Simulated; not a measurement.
The numbers below are computed, except where a source is named.
Coulomb parameter of the 5f shell of the uranium ion U2+ in the model configuration [Rn] 5f3 6d1, as a second difference U = [E(n + 0.5) + E(n - 0.5) - 2 E(n)] / (0.5)^2 with all orbitals relaxed. "Bare": the charge of the atom changes with n. "Screened": the 6d shell takes up the change at fixed total charge, which measures U(5f,5f) + U(6d,6d) - 2 U(5f,6d). Code: a radial shooting solver on a logarithmic mesh with Libxc functionals. Model: scalar-relativistic Kohn-Sham, PBEsol, spin-unpolarised, spherical densities, finite nucleus; Fermi nuclear charge, rms radius 5.8571 fm. Estimate both.

Answer. U(bare) = 11.995 eV, U(screened by 6d) = 1.953 eV, against the Slater integral F0(5f,5f) = 17.192 eV with frozen orbitals.

Timing: 5 timed runs behind this needed 0.19 s of wall time each, on one thread (processor not recorded).
